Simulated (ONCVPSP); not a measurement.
# Debugging a pseudopotential input (polonium (Po), ONCVPSP 4.0.1)

Command:

```bash
oncvpsp.x < Po.dat > Po.out
```

Input:

```
# ATOM AND REFERENCE CONFIGURATION
# atsym  z   nc   nv     iexc    psfile
  Po 84.00   10    5        4      upf
#
#   n    l    f
    1    0    2.00
    2    0    2.00
    2    1    6.00
    3    0    2.00
    3    1    6.00
    3    2   10.00
    4    0    2.00
    4    1    6.00
    4    2   10.00
    4    3   14.00
    5    0    2.00
    5    1    6.00
    5    2   10.00
    6    0    2.00
    6    1    5.50
#
# PSEUDOPOTENTIAL AND OPTIMIZATION
# lmax
    2
#
#   l,   rc,      ep,       ncon, nbas, qcut
    0    1.30    0.00    4    9   11.70
    1    1.50    0.00    4    7    9.10
    2    1.75    0.00    5   10   10.50
#
# LOCAL POTENTIAL
# lloc, lpopt,  rc(5),   dvloc0
    4    4    1.15    0.00
#
# VANDERBILT-KLEINMAN-BYLANDER PROJECTORs
# l, nproj, debl
    0    3    0.80
    1    2    1.30
    2    2    3.90
#
# MODEL CORE CHARGE
# icmod, fcfact, rcfact
    4    0.75    0.00
#
# LOG DERIVATIVE ANALYSIS
# epsh1, epsh2, depsh
   -8.00    5.00    0.04
#
# OUTPUT GRID
# rlmax, drl
    6.00    0.01
#
# TEST CONFIGURATIONS
# ncnf
    4
# nvcnf
#   n    l    f
    5
    5    0    2.00
    5    1    6.00
    5    2   10.00
    6    0    2.00
    6    1    3.00
#
    5
    5    0    2.00
    5    1    6.00
    5    2   10.00
    6    0    2.00
    6    1    2.00
#
    5
    5    0    2.00
    5    1    6.00
    5    2   10.00
    6    0    2.00
    6    1    1.00
#
    5
    5    0    2.00
    5    1    6.00
    5    2    9.00
    6    0    2.00
    6    1    4.00
#
```

This is an input that runs to its end, with one change: occupation of the last valence shell set to 5.50.

Question: How does the run end?

Answer: The program refuses the input: "test_data: reference configuration is negative ion".

```
ONCVPSP  (Optimized Norm-Conservinng Vanderbilt PSeudopotential)
scalar-relativistic version 4.0.1

test_data: reference configuration is negative ion
ERROR: test_data found   1 ERROR; stopping
```
